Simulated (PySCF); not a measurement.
All values below come from PBE-D3(BJ)/def2-TZVP // B3LYP-D3(BJ)/def2-TZVP run with PySCF. Isolated molecules, 0 K electronic values unless said otherwise. Delta-SCF ions had no search for a lower state. Excitations are Tamm–Dancoff values on a coarser integration grid. The basis has no diffuse functions, so Rydberg states are missing or too high.

Reference species (SMILES): `S(C#N)C` (neutral, multiplicity 1).

```yaml
vertical ionisation energy (Delta-SCF): 9.78 eV
S1 excitation (TDA): 4.71 eV
HOMO: -6.46 eV
```

Changed species: `BC#N` (X = boryl; the reference has X = methylthio).

**Question.** Give the shifts of the vertical ionisation energy (Delta-SCF), S1 excitation (TDA) and HOMO.

**Answer.** the vertical ionisation energy (Delta-SCF) rises by 2.30 eV, to 12.08 eV; the S1 excitation (TDA) drops by 0.57 eV, to 4.14 eV; the HOMO drops by 1.94 eV, to -8.40 eV.
